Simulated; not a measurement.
Bonds to the group Y in adamantane-like cage (HSi)3(YSi)O6. All species are isolated molecules in the gas phase. Each species was relaxed from one start; no search for lower structures was made at this level. Strings in code marks are SMILES.

The HOMO from two functionals at the same geometries (B3LYP-D3(BJ)/def2-SVP), both: PBE-D3(BJ)/def2-SVP and B3LYP-D3(BJ)/def2-SVP. B3LYP has the VWN-RPA correlation part, as in Gaussian.

```
species                                                                           B3LYP-D3(BJ)/def2-SVP (eV)
--------------------------------------------------------------------------------  --------------------------
Y = n-butyl                                                                                            -8.62
Y = tert-butyl (adamantane-like cage (HSi)3(tert-butylSi)O6)                                           -8.18
Y = allyl (adamantane-like cage (HSi)3(allylSi)O6)                                                     -7.17
Y = benzyl (adamantane-like cage (HSi)3(benzylSi)O6)                                                   -6.73
Y = phenyl                                                                                             -7.33
Y = 2,2,2-trifluoroethyl (adamantane-like cage (HSi)3(2,2,2-trifluoroethylSi)O6)                       -9.08
```

Question: What does PBE-D3(BJ)/def2-SVP give for each?

Answer: 
- Y = n-butyl: -7.35
- Y = tert-butyl (adamantane-like cage (HSi)3(tert-butylSi)O6): -7.07
- Y = allyl (adamantane-like cage (HSi)3(allylSi)O6): -6.28
- Y = benzyl (adamantane-like cage (HSi)3(benzylSi)O6): -5.99
- Y = phenyl: -6.60
- Y = 2,2,2-trifluoroethyl (adamantane-like cage (HSi)3(2,2,2-trifluoroethylSi)O6): -7.63
Over these rows, drawn at random from the members with no instability flagged (it was tested for open shells, ions and some series alone), PBE minus B3LYP-D3(BJ): mean +1.03 eV, from +0.73 eV to +1.45 eV.
